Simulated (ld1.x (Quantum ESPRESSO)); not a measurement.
**Logarithmic derivatives: Lu (Z = 71), PAW**

lutetium (Lu), PAW, made with ld1.x (Quantum ESPRESSO) 7.5 (PBE, scalar-relativistic). Core [Kr] 4d10, reference 4f14 5s2 5p6 5d2 6s1 6p0. Waves: 5s (bound): rcut 1.50, rcutus 1.70 bohr; 6s (bound): rcut 1.50, rcutus 1.70 bohr; 5p (bound): rcut 2.10, rcutus 2.20 bohr; 6p (bound, empty): rcut 2.10, rcutus 2.20 bohr; 5d (bound): rcut 2.80, rcutus 3.55 bohr; 5d channel at 1.3 Ry: rcut 2.80, rcutus 3.55 bohr; 4f (bound): rcut 0.95, rcutus 1.05 bohr; 4f channel at -0.25 Ry: rcut 0.95, rcutus 1.05 bohr. Local part: all-electron potential smoothed inside 1.25 bohr (lloc = -2). Core correction: Bessel-smoothed model core inside 1.00 bohr. Augmentation charge: BESSEL, radius 0.75 bohr.

The phase is arctan(r·u′/u) with u = r·R(r), unwrapped; energies in Ry, scanned from -6 to 5 Ry. A pole is an energy at which the radial function vanishes at the test radius. The pseudo phase is shifted by a multiple of π to meet the all-electron one at the reference energy, and phase errors are pseudo minus all-electron; the curves can meet again beyond the range given. Levels narrower than the energy grid can be missing from the lists of poles.

**Question.** For each channel, where are the poles, and over which energies does the pseudopotential scatter like the atom?

**Answer.**

```tsv
channel	radius (bohr)	reference energy (Ry)	poles, all-electron	poles, pseudo	unbroken range about the reference energy with phases within 0.05 rad	phase error 1 Ry above the reference energy (rad)
s	3.83	-0.33	-4.41, 0.38, 4.29	-4.41, 0.38, 4.14	below 1.9	-0.001
p	3.83	-0.10	-2.25, 1.20	-2.25, 1.20	the whole range	-0.001
d	3.83	-0.10	0.15, 2.79	0.15, 2.66	below 3.2	-0.002
f	3.83	-0.64	-0.63, 2.06	-0.63, 2.06	the whole range	-0.000
```

The ghost test of this file was not conclusive. Its overlap operator is not positive definite in a basis up to 400 Ry (lowest eigenvalue p -0.07), so the file is unfit for use: the generalised eigenproblem breaks down once the basis is large enough, and its test numbers describe a broken file.

Phases in the s channel:

```csv
E (Ry),all-electron,pseudo
-6.00,1.459,1.459
-5.48,1.454,1.454
-4.96,1.447,1.447
-4.44,1.434,1.433
-3.92,-1.712,-1.712
-3.40,-1.725,-1.725
-2.88,-1.741,-1.741
-2.36,-1.765,-1.765
-1.84,-1.802,-1.802
-1.32,-1.875,-1.875
-0.80,-2.104,-2.105
-0.28,-3.999,-4.001
0.24,-4.661,-4.661
0.76,-4.810,-4.811
1.28,-4.949,-4.952
1.80,-5.340,-5.363
2.32,-7.163,-7.212
2.84,-7.639,-7.653
3.36,-7.760,-7.770
3.88,-7.820,-7.830
4.40,-7.862,-7.877
4.92,-7.900,-7.926
```

Time and hardware: the run behind this took 2.8 s of wall time on one thread (processor not recorded).
